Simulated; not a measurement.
Effect of the nuclear size on the fermium ion Fm+, [Rn] 5f12 7s1. Calculated with a radial shooting solver on a logarithmic mesh with Libxc functionals: Dirac Kohn-Sham, relativistic LDA (MacDonald-Vosko exchange, VWN5 correlation), spin-unpolarised, spherical densities, finite nucleus; open shells fill j = l - 1/2 first; Fermi nuclear charge, rms radius 5.89 fm. The rms radius is varied about that value; shifts are against it.

| rms radius (fm) | total energy shift (eV) | density at nucleus (e/bohr^3) | 1s1/2 shift (meV) | 2s1/2 shift (meV) | 5p1/2 shift (meV) | 6s1/2 shift (meV) | 6p1/2 shift (meV) | 7s1/2 shift (meV) | 7p1/2 (empty) shift (meV) |
|---|---|---|---|---|---|---|---|---|---|
| 4.8729 | -252 | 1.36e+07 | -94100 | -17300 | -28.9 | -61.2 | -2.69 | -5.22 | 0.825 |
| 5.5733 | -79.1 | 1.239e+07 | -29600 | -5450 | -9.12 | -19.2 | -0.851 | -1.64 | 0.259 |
| 5.8852 | 0 | 1.194e+07 | 0.000 | 0.000 | 0.000 | 0.000 | 0.000 | 0.000 | 0.000 |
| 6.2619 | 97.3 | 1.144e+07 | 36400 | 6700 | 11.3 | 23.6 | 1.05 | 2.02 | -0.318 |
| 7.1329 | 329 | 1.045e+07 | 123000 | 22600 | 38.3 | 79.8 | 3.59 | 6.82 | -1.07 |

Slopes of the eigenvalues against <r^2> in GHz/fm^2, as finite differences over the two radii next to the reference (eigenvalue slopes, not the field-shift constants of lines): 1s1/2 1960000, 2s1/2 360000, 5p1/2 605, 6s1/2 1270, 6p1/2 56.5, 7s1/2 108, 7p1/2 (empty) -17.1.

Run times: 5 timed runs behind this took 0.2 s of wall time each, on one thread (processor not recorded).
